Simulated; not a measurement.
Mc, 115 electrons, occupied as [Rn] 5f14 6d10 7s2 7p3 (a chosen configuration; the ground configuration is not known).

All-electron calculation, non-relativistic Kohn-Sham, LDA (Slater exchange, Perdew-Wang correlation), spin-polarised, spherical densities, point nucleus; open shells are filled with parallel spins first (spin-orbit coupling, left out, can overturn this in heavy ions); relativity is left out, which matters for an element this heavy. Program: a radial shooting solver on a logarithmic mesh with Libxc functionals.

Energy parts (hartree):
| part | energy |
|---|---|
| total | -43576.4584 |
| kinetic | 43567.1106 |
| electron-nucleus | -103207.8676 |
| Hartree | 16676.9920 |
| exchange-correlation | -612.6934 |

Orbitals (lengths in bohr, moments of r in powers of bohr; r(max) is where P^2 peaks):
1s up: occ. 1; eigenvalue (hartree) -5864.942; r(max) 0.008728
1s down: occ. 1; eigenvalue (hartree) -5864.941; r(max) 0.008728
2s up: occ. 1; eigenvalue (hartree) -1065.079; r(max) 0.04695
2s down: occ. 1; eigenvalue (hartree) -1065.078; r(max) 0.04695
2p up: occ. 3; eigenvalue (hartree) -1038.107; r(max) 0.03622
2p down: occ. 3; eigenvalue (hartree) -1038.107; r(max) 0.03622
3s up: occ. 1; eigenvalue (hartree) -289.9622; r(max) 0.1252
3s down: occ. 1; eigenvalue (hartree) -289.9618; r(max) 0.1252
3p up: occ. 3; eigenvalue (hartree) -276.0623; r(max) 0.1168
3p down: occ. 3; eigenvalue (hartree) -276.0618; r(max) 0.1168
3d up: occ. 5; eigenvalue (hartree) -249.9837; r(max) 0.09014
3d down: occ. 5; eigenvalue (hartree) -249.9832; r(max) 0.09014
4s up: occ. 1; eigenvalue (hartree) -83.39380; r(max) 0.2656
4s down: occ. 1; eigenvalue (hartree) -83.39312; r(max) 0.2656
4p up: occ. 3; eigenvalue (hartree) -76.47817; r(max) 0.2608
4p down: occ. 3; eigenvalue (hartree) -76.47746; r(max) 0.2608
4d up: occ. 5; eigenvalue (hartree) -63.43491; r(max) 0.2466
4d down: occ. 5; eigenvalue (hartree) -63.43423; r(max) 0.2466
4f up: occ. 7; eigenvalue (hartree) -45.01170; r(max) 0.2010
4f down: occ. 7; eigenvalue (hartree) -45.01107; r(max) 0.2010
5s up: occ. 1; eigenvalue (hartree) -21.22863; r(max) 0.5158
5s down: occ. 1; eigenvalue (hartree) -21.22738; r(max) 0.5158
5p up: occ. 3; eigenvalue (hartree) -18.15093; r(max) 0.5225
5p down: occ. 3; eigenvalue (hartree) -18.14961; r(max) 0.5225
5d up: occ. 5; eigenvalue (hartree) -12.52070; r(max) 0.5360
5d down: occ. 5; eigenvalue (hartree) -12.51924; r(max) 0.5360
5f up: occ. 7; eigenvalue (hartree) -5.21324; r(max) 0.5615
5f down: occ. 7; eigenvalue (hartree) -5.21143; r(max) 0.5615
6s up: occ. 1; eigenvalue (hartree) -3.86028; r(max) 1.019
6s down: occ. 1; eigenvalue (hartree) -3.85666; r(max) 1.020
6p up: occ. 3; eigenvalue (hartree) -2.78264; r(max) 1.074
6p down: occ. 3; eigenvalue (hartree) -2.77835; r(max) 1.074
6d up: occ. 5; eigenvalue (hartree) -1.04108; r(max) 1.237
6d down: occ. 5; eigenvalue (hartree) -1.03147; r(max) 1.236
7s up: occ. 1; eigenvalue (hartree) -0.39812; r(max) 2.371
7s down: occ. 1; eigenvalue (hartree) -0.35181; r(max) 2.343
7p up: occ. 3; eigenvalue (hartree) -0.18905; r(max) 2.798
7p down: occ. 0; eigenvalue (hartree) -0.14205; r(max) 2.786

The highest occupied level is 7p up at -5.144 eV. The density falls to 0.001 e/bohr^3 at r = 5.09 bohr.

Time and hardware: the run behind this took 0.53 s of wall time on one thread (processor not recorded).
